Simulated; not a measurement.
Neutral polonium, configuration [Hg] 6p4. All-electron calculation, scalar-relativistic Kohn-Sham, MS2 meta-GGA, spin-unpolarised, spherical densities, finite nucleus; meta-GGA in the generalised Kohn-Sham scheme; Fermi nuclear charge, rms radius 5.5628 fm. Program: a radial shooting solver on a logarithmic mesh with Libxc functionals.

X-ray form factor f0, the Fourier transform of the density (f0(0) = 84):

sin(theta)/lambda (1/angstrom)  f0 (electrons)
0.05                                    82.661
0.1                                     79.290
0.15                                    75.090
0.2                                     70.849
0.25                                    66.837
0.3                                     63.084
0.4                                     56.270
0.5                                     50.345
0.6                                     45.301
0.8                                     37.372
1                                       31.290
1.25                                    25.268
1.5                                     20.779
2                                       15.627

The calculation behind this took 0.14 s on one thread (processor not recorded).
